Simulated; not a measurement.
The numbers below are computed, except where a source is named.
Os III, 74 electrons, occupied as [Xe] 4f14 5d6 (the NIST ground configuration).

Level of theory: scalar-relativistic Kohn-Sham, exchange-only PBE, spin-polarised, spherical densities, point nucleus; open shells are filled with parallel spins first (spin-orbit coupling, left out, can overturn this in heavy ions) (a radial shooting solver on a logarithmic mesh with Libxc functionals).

Energy parts (hartree):
total: -17248.4939
kinetic: 19127.1069
electron-nucleus: -42715.1321
Hartree: 6672.8214
exchange: -333.2901

Orbitals (lengths in bohr, moments of r in powers of bohr; <r^-3> diverges for s and p1/2; r(90%) holds 90 % of the orbital's charge):
| orbital | occ. | eigenvalue (hartree) | <r^-3> | r(90%) | <r^4> | <r^2> |
|---|---|---|---|---|---|---|
| 1s down | 1 | -2715.718 | - | 0.0323 | 5.116e-07 | 0.0004332 |
| 1s up | 1 | -2715.718 | - | 0.0323 | 5.116e-07 | 0.0004332 |
| 2s up | 1 | -473.4483 | - | 0.116 | 0.00007619 | 0.006639 |
| 2s down | 1 | -473.4401 | - | 0.116 | 0.00007619 | 0.006639 |
| 2p up | 3 | -412.2821 | 21900 | 0.110 | 0.00006063 | 0.005532 |
| 2p down | 3 | -412.2755 | 21910 | 0.110 | 0.00006063 | 0.005532 |
| 3s up | 1 | -110.6158 | - | 0.284 | 0.002782 | 0.04298 |
| 3s down | 1 | -110.6133 | - | 0.284 | 0.002782 | 0.04298 |
| 3p up | 3 | -92.66097 | 4936 | 0.291 | 0.003019 | 0.04388 |
| 3p down | 3 | -92.65806 | 4936 | 0.291 | 0.003018 | 0.04388 |
| 3d up | 5 | -72.62099 | 625.9 | 0.273 | 0.002326 | 0.03637 |
| 3d down | 5 | -72.61538 | 625.9 | 0.273 | 0.002326 | 0.03637 |
| 4s up | 1 | -23.79688 | - | 0.619 | 0.06413 | 0.2104 |
| 4s down | 1 | -23.78915 | - | 0.620 | 0.06412 | 0.2104 |
| 4p up | 3 | -17.90892 | 1163 | 0.667 | 0.08567 | 0.2400 |
| 4p down | 3 | -17.90173 | 1163 | 0.667 | 0.08559 | 0.2400 |
| 4d up | 5 | -10.60528 | 127.3 | 0.732 | 0.1231 | 0.2770 |
| 4d down | 5 | -10.59670 | 127.3 | 0.731 | 0.1226 | 0.2766 |
| 5s up | 1 | -3.98028 | - | 1.45 | 1.917 | 1.144 |
| 5s down | 1 | -3.90528 | - | 1.44 | 1.862 | 1.128 |
| 5p up | 3 | -2.49515 | 177.6 | 1.71 | 3.702 | 1.558 |
| 4f up | 7 | -2.49350 | 22.87 | 0.913 | 0.3311 | 0.3854 |
| 4f down | 7 | -2.47753 | 23.00 | 0.905 | 0.3161 | 0.3795 |
| 5p down | 3 | -2.39723 | 182.9 | 1.70 | 3.602 | 1.534 |
| 5d up | 5 | -0.85104 | 9.977 | 2.63 | 20.60 | 3.404 |
| 6s up | 0 | -0.77421 | - | 3.80 | 88.61 | 7.742 |
| 5d down | 1 | -0.73509 | 9.922 | 2.73 | 24.14 | 3.597 |
| 6s down | 0 | -0.69548 | - | 3.97 | 105.4 | 8.399 |
| 6p up | 0 | -0.51340 | 19.05 | 4.80 | 226.1 | 12.36 |
| 6p down | 0 | -0.46210 | 15.75 | 5.05 | 277.1 | 13.63 |

The highest occupied level is 5d down at -20.003 eV. The configuration is held as typed, so some empty levels lie below it. The density falls to 0.001 e/bohr^3 at r = 3.69 bohr. For comparison, the ionisation energy in NIST's Atomic Spectra Database is 25 eV (theoretical). In exact Kohn-Sham theory the highest level is minus the ionisation energy, but local and semilocal functionals leave it too shallow, through self-interaction and a potential that decays too fast; potentials with the right tail come closer. Summed over all electrons, <r^2> = 42.91 bohr^2, which gives a Langevin (diamagnetic) susceptibility term of -34 x 10^-6 cm^3/mol. Spin moment in Bohr magnetons: 4.

Time and hardware: the calculation behind this took 0.41 s (wall time) on one thread (processor not recorded).
